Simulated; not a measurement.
The numbers below are computed, except where a source is named.
Species: Tm III. Configuration: [Kr] 4d10 4f13.25 5s2 5p5.75 (fractional occupations, a model configuration). Code: a radial shooting solver on a logarithmic mesh with Libxc functionals. Model: scalar-relativistic Kohn-Sham, revPBE, spin-polarised, spherical densities, point nucleus; open shells are filled with parallel spins first (spin-orbit coupling, left out, can overturn this in heavy ions).

Normalised radial functions P(r) = r R(r), r in bohr:

```
   r/bohr * 5s down, o 5p up, + 4f down (the largest magnitude, 1.12, reaches the edge; | marks zero, & curves that meet)
 0.001691                             & *
 0.002219                             & *
 0.002936                             &  *
 0.003885                             &  *
  0.00514                             &   *
 0.006801                             +o  *
 0.008998                             +o  *
  0.01191                             + o *
  0.01563                             + o*
  0.02068                             +* o
  0.02736                            *+   o
   0.0362                         *   +    o
   0.0479                       *     +    o
  0.06337                       *     |+  o
  0.08385                          *  o +
   0.1101                         o   |  &
   0.1456                      o      |      + *
   0.1927                       o     |       *  +
   0.2549                            *o                 +
   0.3373                  *          |        o              +
   0.4463                 *           |          o               +
   0.5905                             *  o                       +
   0.7751                   o         |               *      +
    1.026        o                    |                +       *
    1.357      o                      |           +          *
    1.795            o                |      +     *
    2.376                    o        |   +*
    3.143                          o  |*+
    4.159                            o*+
```

5s down: eigenvalue -67.471 eV, 4 radial nodes at r = 0.0241, 0.0957, 0.249, 0.590 bohr, <r> = 1.23 bohr, 90 % of the charge inside 1.78 bohr. 5p up: eigenvalue -41.499 eV, 3 radial nodes at r = 0.0862, 0.252, 0.635 bohr, <r> = 1.46 bohr, 90 % of the charge inside 2.16 bohr. 4f down: eigenvalue -16.498 eV, 0 radial nodes, <r> = 0.811 bohr, 90 % of the charge inside 1.43 bohr.

The run behind this took 0.46 s (wall time) on one thread of Intel Xeon Platinum 8259CL. The host was shared with other jobs.
